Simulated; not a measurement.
Results of a calculation; reference values are marked as such.
Task: Excited configurations of Db3+: one electron is placed in a higher orbital outside [Rn] 5f14 6d1. The ground configuration is [Rn] 5f14 6d2. Code: a radial shooting solver on a logarithmic mesh with Libxc functionals. Model: Dirac Kohn-Sham, BLYP, spin-unpolarised, spherical densities, point nucleus; open shells fill j = l - 1/2 first. Excitation = E - E(ground); binding = E(ion) - E, where the ion is the core of charge +4; n* = 4/sqrt(2 binding) in atomic units, and the quantum defect is n - n*.

outer orbital  excitation (eV)  binding (eV)     n*  quantum defect  eigenvalue (eV)  <r> (bohr)
6f5/2                   19.026        14.407  3.887           2.113          -11.840       4.135
7s1/2                   -0.243        33.675  2.543           4.457          -29.458       2.621
7p1/2                    6.388        27.045  2.837           4.163          -23.388       2.997
7f5/2                   23.955         9.477  4.793           2.207           -8.162       7.328

Estimate the row for 7d3/2.

Result: excitation (eV) 17.548; binding (eV) 15.885; n* 3.702; quantum defect 3.298; eigenvalue (eV) -13.704; <r> (bohr) 4.579. The Delta-SCF ionisation energy is 33.433 eV (NIST Atomic Spectra Database: 33 eV, theoretical). Self-interaction in the functional shifts the binding energies and quantum defects, so they are the method's values and not measured ones. Spin polarisation and multiplet splitting are left out, so open shells lie too high by an amount that depends on their filling. A negative excitation energy means that this level of theory puts the configuration below the NIST ground configuration.

Beside tabulated values, note that spin-unpolarised runs miss the spin-polarisation part of the exchange energy of open shells.

Cost: 7 timed runs behind this took 0.19 to 0.29 s of wall time each (median 0.23 s), on one thread (processor not recorded).
